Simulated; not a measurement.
## Molecular dynamics of GeH5NSi

Input file:

```yaml
crystal:
  periodic: [false, false, false]
  atoms:
    - { symbol: Si, position_ang: [-1.170842, 1.460405, -0.874856] }
    - { symbol: "N", position_ang: [-0.032149, 0.304265, -0.555422] }
    - { symbol: Ge, position_ang: [0.715229, -0.928645, 0.566433] }
    - { symbol: H, position_ang: [-2.272902, 1.861619, 0.152451] }
    - { symbol: H, position_ang: [-0.043909, 1.131299, -1.905876] }
    - { symbol: H, position_ang: [-0.075202, -1.01043, 1.901534] }
    - { symbol: H, position_ang: [2.175981, -0.51277, 0.849373] }
    - { symbol: H, position_ang: [0.703794, -2.305735, -0.133649] }
basis:
  gaussian: { orbitals: def2-SVP }
hamiltonian:
  xc: lda
md:
  timestep: 0.5
  n_steps: 200
  ensemble: nve
  temperature: 300.0
  initial_velocities: maxwell_boltzmann
  seed: 8664
```

Run as:

```bash
$ dft run input.yaml --threads 2 --pin off --max-ram 3072MiB --backend cpu --events-out ev --progress --plain --runs-dir out
```

It starts at the highest image of a converged band. Of that band: A structure lower than the last end lies on the path between it and the top, so the climb from that side starts below the end, which may itself be a saddle point or a shallow side well. Neighbouring images differ by up to 1.7 eV, so the band resolves the path poorly. A vibrational analysis at the climbing image gives one clearly imaginary mode, 1344i cm⁻¹: a first-order saddle point.

Output, in part (one step line in 4, the closing report, with atoms numbered from 0):

```
md step     0: t =     0.00 fs  T =   300.0 K  F+E_penalty+E_count = -65822.50051590 eV  E_kin = 0.232668 eV  conserved = -65822.26784790 eV  (29 SCF iters)
md step     4: t =     2.00 fs  T =   259.2 K  F+E_penalty+E_count = -65822.46859081 eV  E_kin = 0.201021 eV  conserved = -65822.26756945 eV  (29 SCF iters)
md step     8: t =     4.00 fs  T =   205.7 K  F+E_penalty+E_count = -65822.42682190 eV  E_kin = 0.159500 eV  conserved = -65822.26732163 eV  (28 SCF iters)
md step    12: t =     6.00 fs  T =   208.6 K  F+E_penalty+E_count = -65822.42926707 eV  E_kin = 0.161772 eV  conserved = -65822.26749507 eV  (29 SCF iters)
md step    16: t =     8.00 fs  T =   223.8 K  F+E_penalty+E_count = -65822.44124527 eV  E_kin = 0.173535 eV  conserved = -65822.26771051 eV  (29 SCF iters)
md step    20: t =    10.00 fs  T =   195.6 K  F+E_penalty+E_count = -65822.41924344 eV  E_kin = 0.151721 eV  conserved = -65822.26752247 eV  (30 SCF iters)
md step    24: t =    12.00 fs  T =   185.5 K  F+E_penalty+E_count = -65822.41095387 eV  E_kin = 0.143851 eV  conserved = -65822.26710259 eV  (30 SCF iters)
md step    28: t =    14.00 fs  T =   310.4 K  F+E_penalty+E_count = -65822.50790887 eV  E_kin = 0.240764 eV  conserved = -65822.26714481 eV  (30 SCF iters)
md step    32: t =    16.00 fs  T =   572.4 K  F+E_penalty+E_count = -65822.71116895 eV  E_kin = 0.443916 eV  conserved = -65822.26725292 eV  (30 SCF iters)
md step    36: t =    18.00 fs  T =   953.3 K  F+E_penalty+E_count = -65823.00648549 eV  E_kin = 0.739375 eV  conserved = -65822.26711047 eV  (30 SCF iters)
md step    40: t =    20.00 fs  T =  1486.4 K  F+E_penalty+E_count = -65823.42067011 eV  E_kin = 1.152816 eV  conserved = -65822.26785422 eV  (29 SCF iters)
md step    44: t =    22.00 fs  T =  1993.9 K  F+E_penalty+E_count = -65823.81564505 eV  E_kin = 1.546390 eV  conserved = -65822.26925544 eV  (29 SCF iters)
md step    48: t =    24.00 fs  T =  2154.1 K  F+E_penalty+E_count = -65823.94009653 eV  E_kin = 1.670606 eV  conserved = -65822.26949016 eV  (29 SCF iters)
md step    52: t =    26.00 fs  T =  1923.3 K  F+E_penalty+E_count = -65823.76033990 eV  E_kin = 1.491652 eV  conserved = -65822.26868806 eV  (29 SCF iters)
md step    56: t =    28.00 fs  T =  1543.5 K  F+E_penalty+E_count = -65823.46482711 eV  E_kin = 1.197082 eV  conserved = -65822.26774537 eV  (29 SCF iters)
md step    60: t =    30.00 fs  T =  1287.4 K  F+E_penalty+E_count = -65823.26603627 eV  E_kin = 0.998495 eV  conserved = -65822.26754163 eV  (27 SCF iters)
md step    64: t =    32.00 fs  T =  1227.5 K  F+E_penalty+E_count = -65823.21973318 eV  E_kin = 0.951970 eV  conserved = -65822.26776274 eV  (29 SCF iters)
md step    68: t =    34.00 fs  T =  1295.5 K  F+E_penalty+E_count = -65823.27298847 eV  E_kin = 1.004775 eV  conserved = -65822.26821377 eV  (28 SCF iters)
md step    72: t =    36.00 fs  T =  1343.4 K  F+E_penalty+E_count = -65823.31089431 eV  E_kin = 1.041865 eV  conserved = -65822.26902897 eV  (28 SCF iters)
md step    76: t =    38.00 fs  T =  1225.1 K  F+E_penalty+E_count = -65823.21773407 eV  E_kin = 0.950157 eV  conserved = -65822.26757712 eV  (27 SCF iters)
md step    80: t =    40.00 fs  T =  1298.0 K  F+E_penalty+E_count = -65823.27455235 eV  E_kin = 1.006661 eV  conserved = -65822.26789108 eV  (27 SCF iters)
md step    84: t =    42.00 fs  T =  1452.1 K  F+E_penalty+E_count = -65823.39604417 eV  E_kin = 1.126190 eV  conserved = -65822.26985403 eV  (29 SCF iters)
md step    88: t =    44.00 fs  T =  1208.9 K  F+E_penalty+E_count = -65823.20606335 eV  E_kin = 0.937601 eV  conserved = -65822.26846191 eV  (28 SCF iters)
md step    92: t =    46.00 fs  T =   849.3 K  F+E_penalty+E_count = -65822.92624164 eV  E_kin = 0.658662 eV  conserved = -65822.26757915 eV  (30 SCF iters)
md step    96: t =    48.00 fs  T =   656.2 K  F+E_penalty+E_count = -65822.77604840 eV  E_kin = 0.508901 eV  conserved = -65822.26714741 eV  (31 SCF iters)
md step   100: t =    50.00 fs  T =   764.6 K  F+E_penalty+E_count = -65822.86016436 eV  E_kin = 0.592985 eV  conserved = -65822.26717971 eV  (30 SCF iters)
md step   104: t =    52.00 fs  T =  1157.0 K  F+E_penalty+E_count = -65823.16532790 eV  E_kin = 0.897339 eV  conserved = -65822.26798906 eV  (29 SCF iters)
md step   108: t =    54.00 fs  T =  1576.7 K  F+E_penalty+E_count = -65823.49273653 eV  E_kin = 1.222787 eV  conserved = -65822.26994935 eV  (29 SCF iters)
md step   112: t =    56.00 fs  T =  1531.5 K  F+E_penalty+E_count = -65823.45772364 eV  E_kin = 1.187741 eV  conserved = -65822.26998268 eV  (28 SCF iters)
md step   116: t =    58.00 fs  T =  1316.8 K  F+E_penalty+E_count = -65823.28699808 eV  E_kin = 1.021231 eV  conserved = -65822.26576701 eV  (27 SCF iters)
md step   120: t =    60.00 fs  T =  1780.9 K  F+E_penalty+E_count = -65823.65158703 eV  E_kin = 1.381187 eV  conserved = -65822.27040048 eV  (27 SCF iters)
md step   124: t =    62.00 fs  T =  1942.8 K  F+E_penalty+E_count = -65823.77640663 eV  E_kin = 1.506770 eV  conserved = -65822.26963631 eV  (27 SCF iters)
md step   128: t =    64.00 fs  T =  1698.7 K  F+E_penalty+E_count = -65823.58587287 eV  E_kin = 1.317422 eV  conserved = -65822.26845064 eV  (28 SCF iters)
md step   132: t =    66.00 fs  T =  1369.0 K  F+E_penalty+E_count = -65823.32960349 eV  E_kin = 1.061761 eV  conserved = -65822.26784228 eV  (27 SCF iters)
md step   136: t =    68.00 fs  T =  1139.3 K  F+E_penalty+E_count = -65823.15120023 eV  E_kin = 0.883563 eV  conserved = -65822.26763764 eV  (28 SCF iters)
md step   140: t =    70.00 fs  T =  1063.0 K  F+E_penalty+E_count = -65823.09268431 eV  E_kin = 0.824425 eV  conserved = -65822.26825965 eV  (28 SCF iters)
md step   144: t =    72.00 fs  T =   971.5 K  F+E_penalty+E_count = -65823.02259998 eV  E_kin = 0.753421 eV  conserved = -65822.26917902 eV  (28 SCF iters)
md step   148: t =    74.00 fs  T =   770.5 K  F+E_penalty+E_count = -65822.86418384 eV  E_kin = 0.597597 eV  conserved = -65822.26658650 eV  (28 SCF iters)
md step   152: t =    76.00 fs  T =  1163.3 K  F+E_penalty+E_count = -65823.16968665 eV  E_kin = 0.902223 eV  conserved = -65822.26746329 eV  (28 SCF iters)
md step   156: t =    78.00 fs  T =  1906.8 K  F+E_penalty+E_count = -65823.74974383 eV  E_kin = 1.478824 eV  conserved = -65822.27092026 eV  (28 SCF iters)
md step   160: t =    80.00 fs  T =  2045.0 K  F+E_penalty+E_count = -65823.85570178 eV  E_kin = 1.586036 eV  conserved = -65822.26966563 eV  (27 SCF iters)
md step   164: t =    82.00 fs  T =  1766.3 K  F+E_penalty+E_count = -65823.63807117 eV  E_kin = 1.369849 eV  conserved = -65822.26822221 eV  (28 SCF iters)
md step   168: t =    84.00 fs  T =  1491.9 K  F+E_penalty+E_count = -65823.42468458 eV  E_kin = 1.157092 eV  conserved = -65822.26759218 eV  (28 SCF iters)
md step   172: t =    86.00 fs  T =  1413.6 K  F+E_penalty+E_count = -65823.36416712 eV  E_kin = 1.096369 eV  conserved = -65822.26779843 eV  (29 SCF iters)
md step   176: t =    88.00 fs  T =  1444.4 K  F+E_penalty+E_count = -65823.38909003 eV  E_kin = 1.120215 eV  conserved = -65822.26887470 eV  (27 SCF iters)
md step   180: t =    90.00 fs  T =  1281.5 K  F+E_penalty+E_count = -65823.26273074 eV  E_kin = 0.993907 eV  conserved = -65822.26882360 eV  (27 SCF iters)
md step   184: t =    92.00 fs  T =  1046.8 K  F+E_penalty+E_count = -65823.07782424 eV  E_kin = 0.811854 eV  conserved = -65822.26597063 eV  (27 SCF iters)
md step   188: t =    94.00 fs  T =  1341.1 K  F+E_penalty+E_count = -65823.30875071 eV  E_kin = 1.040081 eV  conserved = -65822.26866973 eV  (29 SCF iters)
md step   192: t =    96.00 fs  T =  1580.3 K  F+E_penalty+E_count = -65823.49557316 eV  E_kin = 1.225593 eV  conserved = -65822.26997971 eV  (28 SCF iters)
md step   196: t =    98.00 fs  T =  1334.0 K  F+E_penalty+E_count = -65823.30318436 eV  E_kin = 1.034559 eV  conserved = -65822.26862541 eV  (30 SCF iters)
md step   200: t =   100.00 fs  T =   943.4 K  F+E_penalty+E_count = -65822.99908354 eV  E_kin = 0.731643 eV  conserved = -65822.26744019 eV  (30 SCF iters)
Total energy: -65822.99912149 eV, -2418.9506012835 hartree
Atom 0 at    -1.080372     1.482640    -0.996498 Å, force    -3.171529    -1.426876     0.790367 eV/Å
Atom 1 at    -0.169692     0.436645    -0.148770 Å, force    -0.297235     0.669025    -0.912405 eV/Å
Atom 2 at     0.734339    -0.958461     0.549961 Å, force    -0.278080    -0.867740    -0.805018 eV/Å
Atom 3 at    -2.401671     1.869881    -0.046909 Å, force     1.668865     0.297191    -0.756392 eV/Å
Atom 4 at    -2.038824     1.356363    -2.471201 Å, force     1.901018     0.120794     1.195865 eV/Å
Atom 5 at     0.280278    -1.214148     1.988347 Å, force    -0.181395     0.134289     0.300363 eV/Å
Atom 6 at     2.262831    -0.846995     0.583802 Å, force     0.211777     0.289223    -0.132680 eV/Å
Atom 7 at     0.398783    -2.311806    -0.264918 Å, force     0.146578     0.784094     0.319900 eV/Å
Dipole moment:     0.032312     0.179113    -0.141471 e Å
```

The run went to its last step. The conserved energy stayed within 0.39 meV per atom of its start (net change 0.051 meV per atom), so the integration is sound. The kinetic energy rose, since the run started high on the potential surface and went downhill. A run of 0.1 ps of so small a system gives no equilibrium averages. The orbitals stay closed-shell, which can raise the energy where a bond breaks towards radicals; this wasn't checked here.

Between its relaxed ends the band would form N2–H5 and break Si1–H5. These pairs go: N2–H5 1.58 → 3.12 Å, Si1–H5 1.56 → 1.76 Å. In the last frame they stand as before the step (other bonds may differ from the relaxed reactants and products). These pairs come and go: their bonding changes 6 times, last at 68 of 100 fs, so the outcome isn't settled. It ends as one piece, GeH5NSi. Pairs count as bonded within 1.25 times the sum of covalent radii (0.12 Å more for H–H).

Last frame:

```xyz
8
Properties=species:S:1:pos:R:3
Si -1.080 1.483 -0.997
N -0.170 0.437 -0.149
Ge 0.734 -0.959 0.550
H -2.402 1.870 -0.047
H -2.039 1.356 -2.471
H 0.280 -1.214 1.988
H 2.263 -0.847 0.584
H 0.399 -2.312 -0.265
```

Run time: 110 s on 2 threads of Intel(R) Xeon(R) Platinum 8488C (Sapphire Rapids), with other jobs on the host, peak memory 0.14 GiB.
